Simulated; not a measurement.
Calculated with an electronic-structure code (gas phase, PBE0-D4/def2-TZVP geometries, no zero-point term in ΔE). CBS: MP2 limit from def2 TZ/QZ plus the TZ coupled-cluster correction, frozen cores. Functionals use def2-TZVPP. Each species was taken in one conformer, which may not be the lowest.

`B[CH2][AlH][CH3]` + `FB1CC1` → `BB1CC1` + `[CH3][AlH][CH2]F`  (redistribution)

`B[CH2][AlH][CH3]`:

Cartesian coordinates in Å:
```
B 1.970 0.122 -0.038
C 0.905 1.157 -0.283
Al -0.679 0.348 0.616
C -1.669 -1.099 -0.226
H 2.071 -0.837 -0.755
H 2.669 0.178 0.937
H 1.006 2.128 0.207
H 0.516 1.233 -1.306
H -1.151 0.984 1.992
H -2.727 -0.843 -0.348
H -1.642 -1.993 0.409
H -1.269 -1.377 -1.204
```

`FB1CC1`:

```xyz
8

F     0.357   -2.194   -0.561
B     0.153   -0.941   -0.240
C     0.503    0.234    0.642
C    -0.597    0.346   -0.494
H     0.144    0.295    1.666
H     1.415    0.803    0.486
H    -1.623    0.474   -0.160
H    -0.352    0.982   -1.340
```

`BB1CC1`:

Z-matrix (Å, degrees):
```
C
B 1 1.556
C 1 1.495 2 61.3
H 1 1.086 2 117.4 3 109.7
H 1 1.086 2 117.3 3 -109.7
B 2 1.597 1 151.2 3 180.0
H 3 1.086 1 118.9 2 107.2
H 3 1.086 1 118.9 2 -107.2
H 6 1.199 2 121.7 1 -90.0
H 6 1.199 2 121.7 1 90.0
```

`[CH3][AlH][CH2]F`:

Z-matrix (Å, degrees):
```
C
Al 1 1.952
H 1 1.095 2 110.7
H 1 1.093 2 113.6 3 121.4
H 1 1.096 2 110.7 3 -117.3
C 2 1.984 1 118.7 3 -121.6
H 2 1.587 1 121.7 3 58.4
F 6 1.399 2 112.6 1 -179.9
H 6 1.099 2 111.7 1 -58.8
H 6 1.099 2 111.7 1 59.0
```

```tsv
species	BLYP energy (Eh)
`B[CH2][AlH][CH3]`	-348.27315
`FB1CC1`	-203.33520
`BB1CC1`	-129.41233
`[CH3][AlH][CH2]F`	-422.10708
```

Problem. Work out ΔE.

Solution. ΔE = (-129.41233) + (-422.10708) − (-348.27315) − (-203.33520) = 0.08894 Eh = +55.8 kcal/mol. CCSD(T)/CBS gives +62.0 kcal/mol.

Largest T1 diagnostic among the species: 0.014.

In def2-TZVPP, CCSD(T) changes the Hartree–Fock value by +2.1 kcal/mol (the triples alone add +0.3 kcal/mol) and MP2 changes it by +5.4 kcal/mol. From PBE to PBE0 (25 % exact exchange), in def2-TZVPP and without D4, ΔE moves by +2.5 kcal/mol.

Wall-clock times of runs on species here (8 to 12 atoms): PBE0-D4/def2-TZVPP single point (4 runs), 1.5 to 3.3 s each; PBE0-D4/def2-TZVP relaxation (4 runs), 15 to 69 s each; CCSD(T)/def2-TZVPP single point (4 runs), 39 s to 2.2 min each; PBE0-D4/def2-TZVP vibrational analysis (4 runs), 74 s to 2.3 min each. They ran on 2 threads of various AMD EPYC and Arm Neoverse processors. The hosts were shared with other jobs. The program was a development build.
